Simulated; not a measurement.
Results of a calculation; reference values are marked as such.
The nuclear charge of neutral lawrencium is varied continuously with 103 electrons held in [Rn] 5f14 7s2 7p1. Code: a radial shooting solver on a logarithmic mesh with Libxc functionals. Model: Dirac Kohn-Sham, LDA (Slater exchange, Perdew-Wang correlation), spin-unpolarised, spherical densities, point nucleus; open shells fill j = l - 1/2 first. By the Hellmann-Feynman theorem dE/dZ = E(electron-nucleus)/Z, the electronic potential at the nucleus.

Z = 102.8: E (hartree) -37570.9432; E(electron-nucleus)/Z (hartree) -978.824; HOMO 7p1/2; e(HOMO) (eV) -1.463; <r> HOMO (bohr) 4.759
Z = 102.9: E (hartree) -37668.9238; E(electron-nucleus)/Z (hartree) -980.788; HOMO 7p1/2; e(HOMO) (eV) -1.967; <r> HOMO (bohr) 4.587
Z = 103: E (hartree) -37767.1009; E(electron-nucleus)/Z (hartree) -982.755; HOMO 7p1/2; e(HOMO) (eV) -2.497; <r> HOMO (bohr) 4.439
Z = 103.1: E (hartree) -37865.4750; E(electron-nucleus)/Z (hartree) -984.726; HOMO 7p1/2; e(HOMO) (eV) -3.051; <r> HOMO (bohr) 4.309
Z = 103.2: E (hartree) -37964.0464; E(electron-nucleus)/Z (hartree) -986.702; HOMO 7p1/2; e(HOMO) (eV) -3.627; <r> HOMO (bohr) 4.194
Z = 103.3: E (hartree) -38062.8156; E(electron-nucleus)/Z (hartree) -988.683; HOMO 7p1/2; e(HOMO) (eV) -4.224; <r> HOMO (bohr) 4.089
Z = 103.4: E (hartree) -38161.7831; E(electron-nucleus)/Z (hartree) -990.667; HOMO 7p1/2; e(HOMO) (eV) -4.840; <r> HOMO (bohr) 3.995
Z = 103.5: E (hartree) -38260.9493; E(electron-nucleus)/Z (hartree) -992.657; HOMO 7p1/2; e(HOMO) (eV) -5.476; <r> HOMO (bohr) 3.908
Z = 103.6: E (hartree) -38360.3146; E(electron-nucleus)/Z (hartree) -994.651; HOMO 7p1/2; e(HOMO) (eV) -6.130; <r> HOMO (bohr) 3.828
Z = 103.7: E (hartree) -38459.8796; E(electron-nucleus)/Z (hartree) -996.649; HOMO 7p1/2; e(HOMO) (eV) -6.801; <r> HOMO (bohr) 3.754
Z = 103.8: E (hartree) -38559.6447; E(electron-nucleus)/Z (hartree) -998.653; HOMO 7p1/2; e(HOMO) (eV) -7.489; <r> HOMO (bohr) 3.684
Z = 103.9: E (hartree) -38659.6103; E(electron-nucleus)/Z (hartree) -1000.66; HOMO 7p1/2; e(HOMO) (eV) -8.193; <r> HOMO (bohr) 3.620
Z = 104: E (hartree) -38759.7771; E(electron-nucleus)/Z (hartree) -1002.67; HOMO 7p1/2; e(HOMO) (eV) -8.914; <r> HOMO (bohr) 3.559

The central difference of E at Z = 103 is -982.756 hartree, to compare with the third column; the second derivative is -19.7 hartree.

Run times: 13 timed runs behind this took 0.19 to 0.21 s of wall time each (median 0.2 s), on one thread (processor not recorded).
